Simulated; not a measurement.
Reaction (redistribution): `CO[SiH](F)O[SiH3]` + `[NH2][In]([SH])[O][SiH3]` → `CO[SiH](N)F` + `[SiH3][O][In]([SH])[O][SiH3]`

Calculated with an electronic-structure code (gas phase, PBE0-D4/def2-TZVP geometries, no zero-point term in ΔE). CCSD(T)/CBS is the MP2 limit (def2-TZVPP, def2-QZVPP) plus CCSD(T) − MP2 in def2-TZVPP, frozen cores. Functionals use def2-TZVPP. def2 core potentials past Kr. For In outer-core shells are correlated without core-valence functions, which leaves a few kJ/mol of doubt a bond. One conformer a species, not always the lowest.

(1) Is it downhill or uphill in electronic energy at CCSD(T)/CBS, and by how much? (Estimate.)

(2) What do these levels give: PBE-D4, r2SCAN-D4, ωB97X-V, ωB97M-V, B2PLYP, PBE, r2SCAN, PBE0, MP2/def2-TZVPP, HF/def2-QZVPP, SCS-MP2/def2-QZVPP, CCSD/CBS(def2)? (Best estimate.)

Largest T1 diagnostic among the species: 0.015.

## Answers

(1) The calculation gave: Uphill: ΔE = +0.34 eV.

(2) The program gave: PBE-D4 0.31, r2SCAN-D4 0.34, ωB97X-V 0.32, ωB97M-V 0.33, B2PLYP 0.36, PBE 0.33, r2SCAN 0.34, PBE0 0.34, MP2/def2-TZVPP 0.36, HF/def2-QZVPP 0.39, SCS-MP2/def2-QZVPP 0.35, CCSD/CBS(def2) 0.35 eV.

Wall-clock times of runs on species here (11 to 13 atoms): PBE-D4/def2-TZVPP single point (4 runs), 2 to 10 s each on 2 to 4 threads, plus one NVIDIA H100 GPU for 2 of the runs; PBE0-D4/def2-TZVP vibrational analysis, 87 s on 4 threads. The processor was AMD EPYC 7R13 (where recorded). Some hosts and some GPUs were shared with other jobs. The program was a development build.
